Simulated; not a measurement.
`[OH][AlH][CH2][GeH3]`, charge 0, multiplicity 1.

Give a relaxed structure at PBE0-D4/def2-TZVP. (An estimate is asked.)

The program gave:
Cartesian coordinates in Å:
```
O 1.025 2.309 -0.475
Al -0.420 1.443 -0.260
C -0.332 -0.126 0.870
Ge 0.214 -1.752 -0.073
H 1.092 3.084 -1.029
H -1.738 1.929 -0.998
H 0.385 0.029 1.682
H -1.312 -0.326 1.316
H -0.687 -1.980 -1.305
H 1.667 -1.620 -0.562
H 0.106 -2.992 0.834
```
This is one stationary point; other conformers may exist.

Wall time of a run on this molecule: PBE0-D4/def2-TZVP relaxation, 2.3 min. It ran on 4 threads of Arm Neoverse V2. Shared host; development build.
